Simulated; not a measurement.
## Molecular dynamics of AlH$_{5}$O$_{2}$Si

input.yaml

```yaml
crystal:
  periodic: [false, false, false]
  atoms:
    - { symbol: Al, position_ang: [-0.079432, 0.026361, 0.785872] }
    - { symbol: H, position_ang: [1.506715, 0.291093, 1.39397] }
    - { symbol: O, position_ang: [1.609175, -0.076896, 0.100969] }
    - { symbol: H, position_ang: [2.271308, -0.643981, -0.332635] }
    - { symbol: O, position_ang: [-1.32809, -0.697688, -0.123022] }
    - { symbol: Si, position_ang: [-2.682334, -1.306271, -0.839023] }
    - { symbol: H, position_ang: [-2.96952, -2.680664, -0.324445] }
    - { symbol: H, position_ang: [-3.866776, -0.43823, -0.555383] }
    - { symbol: H, position_ang: [-2.498849, -1.385925, -2.320701] }
basis:
  gaussian: { orbitals: def2-SVP }
hamiltonian:
  xc: pbe0
  dispersion: d4
md:
  timestep: 0.5
  n_steps: 200
  ensemble: nve
  temperature: 300.0
  initial_velocities: maxwell_boltzmann
  seed: 4727
```

Launched with:

```bash
$ dft run input.yaml --threads 2 --pin off --max-ram 3072MiB --backend cpu --events-out ev --progress --plain --runs-dir out
```

It starts at the highest image of a converged band. Of that band: Neighbouring images differ by up to 1.7 eV, so the band resolves the path poorly. A vibrational analysis at the climbing image gives one clearly imaginary mode, 1454i cm⁻¹: a first-order saddle point.

Output, in part (step lines, the closing report, with atoms numbered from 0):

```
md step     0: t =     0.00 fs  T =   300.0 K  F+E_penalty+E_count = -18632.15395614 eV  E_kin = 0.271446 eV  conserved = -18631.88251014 eV  (25 SCF iters)
md step     1: t =     0.50 fs  T =   293.4 K  F+E_penalty+E_count = -18632.14779657 eV  E_kin = 0.265437 eV  conserved = -18631.88235933 eV  (25 SCF iters)
md step     2: t =     1.00 fs  T =   275.5 K  F+E_penalty+E_count = -18632.13136252 eV  E_kin = 0.249302 eV  conserved = -18631.88206010 eV  (25 SCF iters)
md step     3: t =     1.50 fs  T =   251.4 K  F+E_penalty+E_count = -18632.10921985 eV  E_kin = 0.227497 eV  conserved = -18631.88172324 eV  (25 SCF iters)
md step     4: t =     2.00 fs  T =   226.8 K  F+E_penalty+E_count = -18632.08661752 eV  E_kin = 0.205179 eV  conserved = -18631.88143829 eV  (25 SCF iters)
md step     5: t =     2.50 fs  T =   206.4 K  F+E_penalty+E_count = -18632.06805043 eV  E_kin = 0.186791 eV  conserved = -18631.88125935 eV  (25 SCF iters)
md step     6: t =     3.00 fs  T =   193.6 K  F+E_penalty+E_count = -18632.05635482 eV  E_kin = 0.175147 eV  conserved = -18631.88120827 eV  (25 SCF iters)
md step     7: t =     3.50 fs  T =   189.1 K  F+E_penalty+E_count = -18632.05235290 eV  E_kin = 0.171079 eV  conserved = -18631.88127349 eV  (25 SCF iters)
[... lines left out ...]
Total energy: -18633.79055088 eV, -684.7791723079 hartree
Atom 0 at    -0.026016    -0.029243     0.746322 Å, force     0.997546     2.514416    -1.719937 eV/Å
Atom 1 at    -0.225487     1.567957     0.812132 Å, force    -0.309250    -0.332690     1.106384 eV/Å
Atom 2 at     1.549433     0.007025    -0.051614 Å, force    -1.116824    -0.517446     1.497124 eV/Å
Atom 3 at     1.394570    -0.593070    -0.767615 Å, force     0.544826    -0.829359    -1.122524 eV/Å
Atom 4 at    -1.367127    -0.815191     0.093357 Å, force     1.526111     0.346480     1.505003 eV/Å
Atom 5 at    -2.602459    -1.280996    -0.794707 Å, force    -0.720602    -1.905659    -1.327760 eV/Å
Atom 6 at    -2.193180    -2.645513    -1.319188 Å, force    -0.463016     0.043251     0.208424 eV/Å
Atom 7 at    -3.846550    -1.327071    -0.002195 Å, force    -0.294591     0.013111     0.094328 eV/Å
Atom 8 at    -2.773941    -0.542818    -2.050980 Å, force    -0.164199     0.667896    -0.241043 eV/Å
Dipole moment:    -0.133927    -0.359138     0.276966 e Å
```

The steps, from the saved trajectory:

| time (fs) | T (K) | potential energy less start (eV) | conserved less start (meV/atom) |
| --- | --- | --- | --- |
| 0 | 300 | 0.000 | 0.00 |
| 3 | 194 | 0.098 | 0.14 |
| 6 | 246 | 0.050 | 0.15 |
| 9 | 603 | -0.274 | 0.09 |
| 12 | 1309 | -0.912 | 0.14 |
| 15 | 2336 | -1.843 | -0.07 |
| 18 | 2837 | -2.297 | -0.15 |
| 21 | 2736 | -2.205 | -0.09 |
| 24 | 2290 | -1.800 | 0.02 |
| 27 | 1799 | -1.356 | 0.07 |
| 30 | 1520 | -1.105 | -0.09 |
| 33 | 1004 | -0.637 | 0.02 |
| 36 | 582 | -0.252 | 0.28 |
| 39 | 1183 | -0.800 | -0.12 |
| 42 | 1628 | -1.202 | -0.06 |
| 45 | 1731 | -1.295 | 0.02 |
| 48 | 1808 | -1.364 | 0.02 |
| 51 | 2130 | -1.655 | 0.00 |
| 54 | 2515 | -2.005 | -0.07 |
| 57 | 2441 | -1.939 | -0.13 |
| 60 | 1799 | -1.356 | 0.02 |
| 63 | 1182 | -0.797 | 0.12 |
| 66 | 893 | -0.535 | 0.13 |
| 69 | 992 | -0.626 | 0.03 |
| 72 | 1340 | -0.940 | 0.07 |
| 75 | 1912 | -1.459 | 0.02 |
| 78 | 2246 | -1.761 | 0.01 |
| 81 | 2300 | -1.810 | -0.04 |
| 84 | 2122 | -1.649 | -0.01 |
| 87 | 1782 | -1.340 | 0.13 |
| 90 | 1752 | -1.314 | -0.01 |
| 93 | 1837 | -1.390 | 0.04 |
| 96 | 2066 | -1.597 | 0.04 |
| 99 | 2201 | -1.721 | -0.10 |

The run went to its last step. The conserved energy stayed within 0.29 meV per atom of its start (net change -0.013 meV per atom), so the integration is sound. The kinetic energy rose, since the run started high on the potential surface and went downhill. A run of 0.1 ps of so small a system gives no equilibrium averages. The orbitals stay closed-shell, which can raise the energy where a bond breaks towards radicals; this wasn't checked here.

Between its relaxed ends the band would form H2–O3 and break Al1–H2. These pairs go: H2–O3 1.35 → 2.52 Å, Al1–H2 1.72 → 1.61 Å. In the last frame they stand as before the step (other bonds may differ from the relaxed reactants and products). These pairs come and go: their bonding changes 6 times, last at 92 of 100 fs, so the outcome isn't settled. It ends as one piece, AlH5O2Si. Pairs count as bonded within 1.25 times the sum of covalent radii (0.12 Å more for H–H).

Last frame:

```xyz
9
Properties=species:S:1:pos:R:3
Al -0.026 -0.029 0.746
H -0.226 1.568 0.812
O 1.549 0.007 -0.052
H 1.395 -0.593 -0.768
O -1.367 -0.815 0.093
Si -2.603 -1.281 -0.795
H -2.193 -2.646 -1.319
H -3.847 -1.327 -0.002
H -2.774 -0.543 -2.051
```

Time of the run: 5.1 min on 2 threads of Arm Neoverse V2 (shared host), peak memory 0.17 GiB.
